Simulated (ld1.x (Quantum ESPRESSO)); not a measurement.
## Logarithmic derivatives: Au, RRKJ

ld1.x (Quantum ESPRESSO) 7.5 input, shortened:

```
&input
   title='Au', zed=79., rel=2, dft='PBE', iswitch=3,
   config='[Xe] 4f14 5d9.5 6s0 6p0', rel_dist='average'
 /
 &inputp
   pseudotype=2, tm=.false., lloc=-1, rcloc=1.00,
   nlcc=.true., new_core_ps=.true., rcore=0.80
 /
3
5S  1  0   2.00   0.00  1.35  1.35  0.0
5P  2  1   6.00   0.00  1.35  1.35  0.0
5D  3  2   9.50   0.00  1.25  1.25  0.0
 &test
   configts(1)='5s2 5p6 5d9.5 6s0 6p0'
 /
```

Open shells are filled in proportion to 2j + 1 (rel_dist='average').

The phase is arctan(r·u′/u) with u = r·R(r), unwrapped; energies in Ry, scanned from -11 to 5 Ry. A pole is an energy at which the radial function vanishes at the test radius. The pseudo phase is shifted by a multiple of π to meet the all-electron one at the reference energy, and phase errors are pseudo minus all-electron; the curves can meet again beyond the range given. Levels narrower than the energy grid can be missing from the lists of poles.

```csv
channel,radius (bohr),reference energy (Ry),"poles, all-electron","poles, pseudo",unbroken range about the reference energy with phases within 0.05 rad,phase error 1 Ry above the reference energy (rad)
s,1.49,-9.04,-7.80,-7.78,the whole range,+0.002
p1/2,1.49,-6.37,-4.61,-4.63,below 0.9,-0.001
p3/2,1.49,-5.16,-2.63,-2.69,below 1.6,-0.001
d3/2,1.49,-1.63,2.83,2.71,the whole range,-0.001
d5/2,1.49,-1.51,3.27,3.12,the whole range,-0.001
```

A Bessel basis up to 400 Ry misses an occupied level by 0.02 Ry, so cutoffs were not judged. Note: ghost state, extra bound levels that the all-electron valence spectrum of the same l lacks: s at -160.8 eV (other channels not judged).

Phases in the p1/2 channel:

| E (Ry) | all-electron | pseudo |
| --- | --- | --- |
| -11.00 | 1.248 | 1.246 |
| -10.76 | 1.235 | 1.234 |
| -10.52 | 1.221 | 1.219 |
| -10.28 | 1.205 | 1.203 |
| -10.04 | 1.187 | 1.185 |
| -9.80 | 1.165 | 1.163 |
| -9.56 | 1.139 | 1.137 |
| -9.32 | 1.108 | 1.105 |
| -9.08 | 1.069 | 1.066 |
| -8.84 | 1.020 | 1.016 |
| -8.60 | 0.956 | 0.952 |
| -8.36 | 0.869 | 0.864 |
| -8.12 | 0.747 | 0.740 |
| -7.88 | 0.567 | 0.559 |
| -7.64 | 0.302 | 0.293 |
| -7.40 | -0.062 | -0.070 |
| -7.16 | -0.460 | -0.465 |
| -6.92 | -0.789 | -0.791 |
| -6.68 | -1.020 | -1.020 |
| -6.44 | -1.175 | -1.175 |
| -6.20 | -1.283 | -1.283 |
| -5.96 | -1.360 | -1.361 |
| -5.72 | -1.419 | -1.419 |
| -5.48 | -1.465 | -1.465 |
| -5.24 | -1.501 | -1.502 |
| -5.00 | -1.531 | -1.533 |
| -4.76 | -1.557 | -1.559 |
| -4.52 | -1.579 | -1.581 |
| -4.28 | -1.598 | -1.601 |
| -4.04 | -1.615 | -1.618 |
| -3.80 | -1.630 | -1.634 |
| -3.56 | -1.644 | -1.649 |
| -3.32 | -1.657 | -1.662 |
| -3.08 | -1.669 | -1.675 |
| -2.84 | -1.681 | -1.687 |
| -2.60 | -1.692 | -1.699 |
| -2.36 | -1.702 | -1.710 |
| -2.12 | -1.712 | -1.721 |
| -1.88 | -1.722 | -1.732 |
| -1.64 | -1.732 | -1.743 |
| -1.40 | -1.741 | -1.755 |
| -1.16 | -1.751 | -1.766 |
| -0.92 | -1.760 | -1.778 |
| -0.68 | -1.770 | -1.790 |
| -0.44 | -1.780 | -1.802 |
| -0.20 | -1.790 | -1.816 |
| 0.04 | -1.801 | -1.830 |
| 0.28 | -1.811 | -1.845 |
| 0.52 | -1.823 | -1.861 |
| 0.76 | -1.834 | -1.879 |
| 1.00 | -1.847 | -1.899 |
| 1.24 | -1.860 | -1.921 |
| 1.48 | -1.873 | -1.946 |
| 1.72 | -1.888 | -1.974 |
| 1.96 | -1.904 | -2.007 |
| 2.20 | -1.921 | -2.046 |
| 2.44 | -1.940 | -2.092 |
| 2.68 | -1.960 | -2.148 |
| 2.92 | -1.982 | -2.218 |
| 3.16 | -2.006 | -2.307 |
| 3.40 | -2.034 | -2.422 |
| 3.64 | -2.064 | -2.574 |
| 3.88 | -2.098 | -2.772 |
| 4.12 | -2.137 | -3.020 |
| 4.36 | -2.181 | -3.302 |
| 4.60 | -2.232 | -3.578 |
| 4.84 | -2.291 | -3.816 |

Cost: the calculation behind this took 2.8 s on one thread (processor not recorded).
